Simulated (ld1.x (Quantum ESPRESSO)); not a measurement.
## An odd input for ld1.x (Quantum ESPRESSO) 7.5 (erbium)

Command:

```bash
ld1.x < Er.in > Er.out
```

Input:

```
&input
   title='Er', zed=68., rel=2, dft='PZ', iswitch=3,
   config='[Ne] 4f11 5d1 6s0.5 6p0', rel_dist='average',
   nld=5, rlderiv=4.30, eminld=-3.0, emaxld=5.0, deld=0.02
 /
 &inputp
   pseudotype=2, tm=.true., lloc=-2, rcloc=1.90,
   nlcc=.false.,
   file_pseudopw='Er.UPF', file_wfcaegen='ae.wfc', file_wfcncgen='nc.wfc', file_beta='beta', file_chi='chi'
 /
3
6S  1  0   0.50   0.00  2.95  2.95  0.0
6P  2  1   0.00   0.00  3.95  3.95  0.0
5D  3  2   1.00   0.00  2.40  2.40  0.0
 &test
   configts(1)='5d1 6s0.5 6p0'
 /
```

Output (end):

```
      Matching radius rcloc =   1.9000
      Enforcing V''(0)=0 (lloc=-2)

      Local pseudo, rcloc= 1.879 Estimated cut-off energy=     8.06 Ry

     Fully relativistic calculation: |psi|^2

     Wfc 6S LC norm =  0.99896363 SC norm =  0.00103637 missing  0.00000000

     Wfc 6P LC norm =  0.99897505 SC norm =  0.00102495 missing -0.00000000

     Wfc 6P LC norm =  0.99900156 SC norm =  0.00099844 missing -0.00000000

     Wfc 5D LC norm =  0.99851707 SC norm =  0.00148293 missing  0.00000000

     Wfc 5D LC norm =  0.99853150 SC norm =  0.00146850 missing -0.00000000

      Wfc   6S  rcut= 2.946  Using Troullier-Martins method

      Wfc   6P  rcut= 3.977  Using Troullier-Martins method

      Wfc   6P  rcut= 3.977  Using Troullier-Martins method

      Wfc   5D  rcut= 2.412  Using Troullier-Martins method

      Wfc   5D  rcut= 2.412  Using Troullier-Martins method

       Warning: n=3, l=2 expected 0 nodes, found 1
       Setting wfc to zero for this iteration
       (This warning will only be printed once per wavefunction)

       Warning: n=1, l=0 expected 0 nodes, found 1
       Setting wfc to zero for this iteration
       (This warning will only be printed once per wavefunction)

     ------------------- End of pseudopotential generation -------------------

     Computing logarithmic derivative in   4.31355

 %%%%%%%%%%%%%%%%%%%%%%%%%%%%%%%%%%%%%%%%%%%%%%%%%%%%%%%%%%%%%%%%%%%%%%%%%%%%%%
     Error in routine run_pseudo (1):
     Errors in PS-KS equation
 %%%%%%%%%%%%%%%%%%%%%%%%%%%%%%%%%%%%%%%%%%%%%%%%%%%%%%%%%%%%%%%%%%%%%%%%%%%%%%

     stopping ...
```

Problem. This input was made by a single change from one that runs to its end. What was changed?

Solution. The change: core typed as [Ne] in place of [Xe]. The program stops in the test that follows the generation: "run_pseudo: Errors in PS-KS equation".

Timing: of two timed runs behind this (1 unconverged or failed), the shorter lasted 0.93 s of wall time and the longer 4.3 s, on one thread (processor not recorded).
